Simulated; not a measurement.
Relaxation of Be(Me) (intended: SMILES [Be][CH3]; bond C2-H3 stretched by 1.4 A). Method: frozen-core CCSD(T)/def2-TZVP, unrestricted as run.

Input:
```yaml
crystal:
  periodic: [false, false, false]
  atoms:
    - { symbol: Be, position_ang: [-1.326, -0.509, -1.0744] }
    - { symbol: C, position_ang: [-0.0852, 0.2251, -0.0948] }
    - { symbol: H, position_ang: [1.2407, -1.4345, 1.2043] }
    - { symbol: H, position_ang: [-0.4757, 0.9288, 0.6413] }
    - { symbol: H, position_ang: [0.6462, 0.7896, -0.6764] }
basis:
  gaussian: { orbitals: def2-TZVP }
correlation:
  method: ccsd_t
scf:
  omitted_lower_state_checks: [cluster_reference, increment]
magnetization:
  spin_polarized: true
  initial_magnetization: 1
relax:
  f_tol: 0.004
  max_steps: 150
  escape_saddle: false
```

Output:

```
[...]
perturbative tasks: 984 of 3264
perturbative tasks: 1148 of 3264
perturbative tasks: 1312 of 3264
perturbative tasks: 1476 of 3264
perturbative tasks: 1640 of 3264
perturbative tasks: 1804 of 3264
perturbative tasks: 1968 of 3264
perturbative tasks: 2132 of 3264
perturbative tasks: 2296 of 3264
perturbative tasks: 2460 of 3264
perturbative tasks: 2624 of 3264
perturbative tasks: 2788 of 3264
perturbative tasks: 2952 of 3264
perturbative tasks: 3116 of 3264
perturbative correction -0.20669794 eV, -0.0075960092 hartree
the calculation of the forces begins
relax step   8: F+E_penalty+E_count = -1482.37146409 eV  Δ(F+E_penalty+E_count) = -1.596e-3 eV  max|allowed force component| = 4.462e-2 eV/Å  Δτ_max = 0.0130 Å  (32 SCF iters, accepted)
these checks for a lower state are left out or cut short: starts, cluster_reference, orbital_swaps, neighbouring_geometries, increment
integrals: 0.06 GiB planned
557 factors; integrals over basis functions are off by at most 8.2e-4 eV
mean field: 0.11 GiB planned
mean field -1475.34312544 eV, -54.2178598366 hartree, gradient 2.4e-6 eV, S^2 0.751634; 0 other end points of the search recorded, 0 dependent functions left out
1 core orbitals not correlated
reference -1475.34312544 eV, -54.2178598366 hartree; 6, 5 occupied and 61, 62 virtual orbitals, 557 factors
densities: 0.38 GiB planned
second order -6.15680881 eV of doubles, -0.00000000 eV of singles
coupled cluster: 0.27 GiB planned
cycle   1  -6.62769751 eV  change   -4.7e-1 eV  update   5.1e-2  0.12 s
cycle   2  -6.80054275 eV  change   -1.7e-1 eV  update   1.8e-2  0.11 s
cycle   3  -6.82311847 eV  change   -2.3e-2 eV  update   7.9e-3  0.11 s
cycle   4  -6.82128369 eV  change    1.8e-3 eV  update   3.7e-3  0.11 s
cycle   5  -6.82150731 eV  change   -2.2e-4 eV  update   1.4e-3  0.11 s
cycle   6  -6.82179386 eV  change   -2.9e-4 eV  update   4.7e-4  0.11 s
cycle   7  -6.82189147 eV  change   -9.8e-5 eV  update   1.5e-4  0.11 s
cycle   8  -6.82188630 eV  change    5.2e-6 eV  update   3.8e-5  0.11 s
cycle   9  -6.82189023 eV  change   -3.9e-6 eV  update   1.2e-5  0.11 s
cycle  10  -6.82189359 eV  change   -3.4e-6 eV  update   3.3e-6  0.11 s
cycle  11  -6.82189334 eV  change    2.4e-7 eV  update   1.1e-6  0.11 s
perturbative tasks: 0 of 3264
perturbative tasks: 164 of 3264
perturbative tasks: 328 of 3264
perturbative tasks: 492 of 3264
perturbative tasks: 656 of 3264
perturbative tasks: 820 of 3264
perturbative tasks: 984 of 3264
perturbative tasks: 1148 of 3264
perturbative tasks: 1312 of 3264
perturbative tasks: 1476 of 3264
perturbative tasks: 1640 of 3264
perturbative tasks: 1804 of 3264
perturbative tasks: 1968 of 3264
perturbative tasks: 2132 of 3264
perturbative tasks: 2296 of 3264
perturbative tasks: 2460 of 3264
perturbative tasks: 2624 of 3264
perturbative tasks: 2788 of 3264
perturbative tasks: 2952 of 3264
perturbative tasks: 3116 of 3264
perturbative correction -0.20654831 eV, -0.0075905104 hartree
the calculation of the forces begins
relax step   9: F+E_penalty+E_count = -1482.37156710 eV  Δ(F+E_penalty+E_count) = -1.030e-4 eV  max|allowed force component| = 1.011e-2 eV/Å  Δτ_max = 0.0018 Å  (25 SCF iters, accepted)
these checks for a lower state are left out or cut short: starts, cluster_reference, orbital_swaps, neighbouring_geometries, increment
integrals: 0.06 GiB planned
557 factors; integrals over basis functions are off by at most 8.2e-4 eV
mean field: 0.11 GiB planned
mean field -1475.34292637 eV, -54.2178525209 hartree, gradient 9.1e-6 eV, S^2 0.751631; 0 other end points of the search recorded, 0 dependent functions left out
1 core orbitals not correlated
reference -1475.34292637 eV, -54.2178525209 hartree; 6, 5 occupied and 61, 62 virtual orbitals, 557 factors
densities: 0.38 GiB planned
second order -6.15694229 eV of doubles, -0.00000000 eV of singles
coupled cluster: 0.27 GiB planned
cycle   1  -6.62783009 eV  change   -4.7e-1 eV  update   5.1e-2  0.12 s
cycle   2  -6.80071009 eV  change   -1.7e-1 eV  update   1.8e-2  0.10 s
cycle   3  -6.82329766 eV  change   -2.3e-2 eV  update   7.9e-3  0.10 s
cycle   4  -6.82146358 eV  change    1.8e-3 eV  update   3.7e-3  0.10 s
cycle   5  -6.82168565 eV  change   -2.2e-4 eV  update   1.4e-3  0.11 s
cycle   6  -6.82197172 eV  change   -2.9e-4 eV  update   4.7e-4  0.11 s
cycle   7  -6.82206925 eV  change   -9.8e-5 eV  update   1.5e-4  0.10 s
cycle   8  -6.82206408 eV  change    5.2e-6 eV  update   3.8e-5  0.10 s
cycle   9  -6.82206799 eV  change   -3.9e-6 eV  update   1.2e-5  0.11 s
cycle  10  -6.82207138 eV  change   -3.4e-6 eV  update   3.3e-6  0.11 s
cycle  11  -6.82207111 eV  change    2.6e-7 eV  update   1.1e-6  0.10 s
perturbative tasks: 0 of 3264
perturbative tasks: 164 of 3264
perturbative tasks: 328 of 3264
perturbative tasks: 492 of 3264
perturbative tasks: 656 of 3264
perturbative tasks: 820 of 3264
perturbative tasks: 984 of 3264
perturbative tasks: 1148 of 3264
perturbative tasks: 1312 of 3264
perturbative tasks: 1476 of 3264
perturbative tasks: 1640 of 3264
perturbative tasks: 1804 of 3264
perturbative tasks: 1968 of 3264
perturbative tasks: 2132 of 3264
perturbative tasks: 2296 of 3264
perturbative tasks: 2460 of 3264
perturbative tasks: 2624 of 3264
perturbative tasks: 2788 of 3264
perturbative tasks: 2952 of 3264
perturbative tasks: 3116 of 3264
perturbative correction -0.20657629 eV, -0.0075915387 hartree
the calculation of the forces begins
relax step  10: F+E_penalty+E_count = -1482.37157378 eV  Δ(F+E_penalty+E_count) = -6.681e-6 eV  max|allowed force component| = 4.384e-4 eV/Å  Δτ_max = 0.0008 Å  (21 SCF iters, accepted)
these checks for a lower state are left out or cut short: cluster_reference, increment
integrals: 0.06 GiB planned
557 factors; integrals over basis functions are off by at most 8.2e-4 eV
mean field: 0.11 GiB planned
mean field evaluation 160: about -1475.2019 eV, gradient 2.3e0 eV
mean field -1475.34292637 eV, -54.2178525209 hartree, gradient 9.1e-6 eV, S^2 0.751631; 1 other end points of the search recorded, 0 dependent functions left out
1 core orbitals not correlated
reference -1475.34292637 eV, -54.2178525209 hartree; 6, 5 occupied and 61, 62 virtual orbitals, 557 factors
densities: 0.38 GiB planned
second order -6.15694229 eV of doubles, -0.00000000 eV of singles
coupled cluster: 0.27 GiB planned
cycle   1  -6.62783009 eV  change   -4.7e-1 eV  update   5.1e-2  0.12 s
cycle   2  -6.80071009 eV  change   -1.7e-1 eV  update   1.8e-2  0.11 s
cycle   3  -6.82329768 eV  change   -2.3e-2 eV  update   7.9e-3  0.11 s
cycle   4  -6.82146358 eV  change    1.8e-3 eV  update   3.7e-3  0.11 s
cycle   5  -6.82168563 eV  change   -2.2e-4 eV  update   1.4e-3  0.11 s
cycle   6  -6.82197172 eV  change   -2.9e-4 eV  update   4.7e-4  0.11 s
cycle   7  -6.82206928 eV  change   -9.8e-5 eV  update   1.5e-4  0.11 s
cycle   8  -6.82206404 eV  change    5.2e-6 eV  update   3.8e-5  0.10 s
cycle   9  -6.82206801 eV  change   -4.0e-6 eV  update   1.2e-5  0.10 s
cycle  10  -6.82207138 eV  change   -3.4e-6 eV  update   3.3e-6  0.10 s
cycle  11  -6.82207110 eV  change    2.8e-7 eV  update   1.1e-6  0.10 s
perturbative tasks: 0 of 3264
perturbative tasks: 164 of 3264
perturbative tasks: 328 of 3264
perturbative tasks: 492 of 3264
perturbative tasks: 656 of 3264
perturbative tasks: 820 of 3264
perturbative tasks: 984 of 3264
perturbative tasks: 1148 of 3264
perturbative tasks: 1312 of 3264
perturbative tasks: 1476 of 3264
perturbative tasks: 1640 of 3264
perturbative tasks: 1804 of 3264
perturbative tasks: 1968 of 3264
perturbative tasks: 2132 of 3264
perturbative tasks: 2296 of 3264
perturbative tasks: 2460 of 3264
perturbative tasks: 2624 of 3264
perturbative tasks: 2788 of 3264
perturbative tasks: 2952 of 3264
perturbative tasks: 3116 of 3264
perturbative correction -0.20657629 eV, -0.0075915386 hartree
the calculation of the forces begins
Total energy: -1482.37157376 eV, -54.4761505483 hartree
Atom 0 at    -1.144804    -0.660600    -0.904259 Å, force     0.000147     0.000046     0.000122 eV/Å
Atom 1 at     0.071036     0.040987     0.056111 Å, force     0.000438     0.000101     0.000369 eV/Å
Atom 2 at     0.632197    -0.720703     0.612912 Å, force    -0.000361     0.000265    -0.000338 eV/Å
Atom 3 at    -0.350594     0.740456     0.789638 Å, force     0.000074    -0.000230    -0.000300 eV/Å
Atom 4 at     0.792166     0.599859    -0.554402 Å, force    -0.000299    -0.000182     0.000146 eV/Å
Dipole moment:     0.042378     0.024455     0.033474 e Å
Checks for a lower state left out: cluster_reference, increment
```

Vibrations at the relaxed geometry, end of the output:

```
perturbative tasks: 1968 of 3264
perturbative tasks: 2132 of 3264
perturbative tasks: 2296 of 3264
perturbative tasks: 2460 of 3264
perturbative tasks: 2624 of 3264
perturbative tasks: 2788 of 3264
perturbative tasks: 2952 of 3264
perturbative tasks: 3116 of 3264
perturbative correction -0.20649219 eV, -0.0075884479 hartree
the calculation of the forces begins
Total energy: -1482.37157140 eV, -54.4761504614 hartree
Atom 0 at    -1.144804    -0.660600    -0.904259 Å, force     0.000147     0.000048     0.000120 eV/Å
Atom 1 at     0.071036     0.040987     0.056111 Å, force     0.000448     0.000099     0.000370 eV/Å
Atom 2 at     0.632197    -0.720704     0.612912 Å, force    -0.000364     0.000266    -0.000337 eV/Å
Atom 3 at    -0.350594     0.740456     0.789638 Å, force     0.000074    -0.000230    -0.000299 eV/Å
Atom 4 at     0.792166     0.599859    -0.554402 Å, force    -0.000305    -0.000183     0.000146 eV/Å
Dipole moment:     0.042378     0.024454     0.033474 e Å
Vibrations: 579.77 579.78 854.46 1227.31 1449.32 1449.32 2998.57 3080.77 3080.80 cm⁻¹, zero-point energy 0.948485 eV
Checks for a lower state left out: cluster_reference, increment
```

Outcome: the intended bonds are there; minimum. Frozen core orbitals: 1, fewer than the noble-gas cores hold. <S²> of the reference = 0.75. Bonds are judged by distance (1.2 times the sum of covalent radii, 1.32 for bridging hydrogen, 1.5 where pieces are held stiffly; atoms across a flat four-ring of two O, N, S or halogen bridges, and doubly bridged s-block atoms, are not joined).
